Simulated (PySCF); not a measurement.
Two species compared at the same levels of theory.

First species: CH8Ge2.
Structure used (PBE0-D3(BJ)/def2-SVP), in Å, numbered top down from 1:
```
atom  x, y, z in Å
C1    -1.635    0.752   -0.037
Ge2   -0.432   -0.793   -0.027
Ge3    1.881   -0.075    0.045
H4    -2.682    0.419   -0.089
H5    -1.427    1.392   -0.907
H6    -1.501    1.347    0.877
H7    -0.732   -1.683    1.198
H8    -0.661   -1.642   -1.296
H9     2.180    0.884   -1.125
H10    2.172    0.675    1.361
H11    2.846   -1.271   -0.052
```

Second species: Co(CCH)(CO)4, C₆HCoO₄ (singlet state).
Cartesian coordinates in Å at the PBE0-D3(BJ)/def2-SVP level; atoms count from 1:
```
atom  x, y, z in Å
Co1    0.0180   -0.0034   -0.5143
C2     0.0237   -0.0195    1.3745
C3     0.0179   -0.0332    2.5928
H4     0.0155   -0.0450    3.6674
C5     0.0113    0.0044   -2.2980
O6     0.0066    0.0077   -3.4343
C7     1.8093    0.0123   -0.3273
O8     2.9301    0.0247   -0.1381
C9    -0.8950    1.5341   -0.3064
O10   -1.4741    2.4913   -0.1073
C11   -0.8856   -1.5477   -0.3238
O12   -1.4622   -2.5085   -0.1342
```

Levels: B3LYP/def2-SVPD for dipole moment, HOMO energy, LUMO energy, HOMO–LUMO gap, static isotropic polarisability and electronic spatial extent ⟨r²⟩ about the centre of nuclear charge; TDDFT B3LYP/def2-SVPD for lowest singlet excitation; TDA B3LYP/def2-SVPD for lowest triplet excitation (Tamm–Dancoff); PBE0-D3(BJ)/def2-SVP for rotational constant A and rotational constant C. Geometries: PBE0-D3(BJ)/def2-SVP. Each structure is a single optimised conformer of the isolated species, non-relativistic unless stated. Electronic properties by PySCF.

Values for the first species:

```
Dipole moment                                                     : 0.81 D
HOMO energy                                                       : -7.68 eV
LUMO energy                                                       : -0.09 eV
HOMO–LUMO gap                                                     : 7.59 eV
Lowest singlet excitation                                         : 6.77 eV
Lowest triplet excitation (Tamm–Dancoff)                          : 6.21 eV
Static isotropic polarisability                                   : 82.3 au
Electronic spatial extent ⟨r²⟩ about the centre of nuclear charge : 765 bohr²
Rotational constant A                                             : 9.495 GHz
Rotational constant C                                             : 1.486 GHz
```

Task: Estimate the same properties for the second species, and the change in each.

Result: 
```json
{"property": "dipole moment", "first": "0.81 D", "second": "1.43 D", "second less first": "+0.62 D"}
{"property": "HOMO energy", "first": "-7.68 eV", "second": "-7.08 eV", "second less first": "+0.60 eV"}
{"property": "LUMO energy", "first": "-0.09 eV", "second": "-1.73 eV", "second less first": "-1.64 eV"}
{"property": "HOMO–LUMO gap", "first": "7.59 eV", "second": "5.35 eV", "second less first": "-2.24 eV"}
{"property": "lowest singlet excitation", "first": "6.77 eV", "second": "3.68 eV", "second less first": "-3.09 eV"}
{"property": "lowest triplet excitation (Tamm–Dancoff)", "first": "6.21 eV", "second": "3.02 eV", "second less first": "-3.19 eV"}
{"property": "static isotropic polarisability", "first": "82.3 au", "second": "108.2 au", "second less first": "+25.9 au"}
{"property": "electronic spatial extent ⟨r²⟩ about the centre of nuclear charge", "first": "765 bohr²", "second": "1755 bohr²", "second less first": "+990 bohr²"}
{"property": "rotational constant A", "first": "9.495 GHz", "second": "0.969 GHz", "second less first": "-8.526 GHz"}
{"property": "rotational constant C", "first": "1.486 GHz", "second": "0.813 GHz", "second less first": "-0.673 GHz"}
```

On the first: In wavenumbers S1 is 54600 cm⁻¹ (1 eV = 8065.54 cm⁻¹). The dipole matches unit charges of opposite sign 0.17 Å apart (1 e·Å = 4.8032 D). Relativistic effects, spin–orbit coupling among them, are left out although an element past zinc is present.

On the second: The vertical singlet–triplet gap S1 − T1 is 0.66 eV (TDDFT singlet less Tamm–Dancoff triplet). The dipole matches unit charges of opposite sign 0.30 Å apart (1 e·Å = 4.8032 D).

Wall-clock times with 11 to 12 atoms in the input: PBE0-D3(BJ)/def2-SVP geometry optimisation (2 runs), 44 s to 2 min each; TDDFT B3LYP/def2-SVPD (2 runs), 85 s to 2.4 min each. They ran on one thread of Intel Xeon 6975P-C (where recorded). Each time covers all that its run computed. Some hosts were shared with other jobs, which can slow a run.
